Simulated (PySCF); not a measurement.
PySCF input:

```python
from pyscf import gto, scf, dft

mol = gto.M(
    atom='''
    B    -0.00000000   -0.00000000   -1.23654521
    Cl    0.00000000    0.00000000    0.36368977
    ''',
    basis='def2-tzvpd',
    charge=1,
    spin=1,
    symmetry='C2v',
    verbose=4,
)

mf = dft.UKS(mol, xc='pw6b95').density_fit(auxbasis='def2-universal-jkfit')
mf.grids.level = 3
mf.conv_tol = 1e-9
mf.max_cycle = 100
mf.max_memory = 1500
mf.kernel()
if not mf.converged:
    mf = mf.newton()
    mf.kernel(mf.make_rdm1())
mf.analyze()
```

Task: Which total energy does the run end on?

Result: -485.03638 Eh (PW6B95/def2-TZVPD).
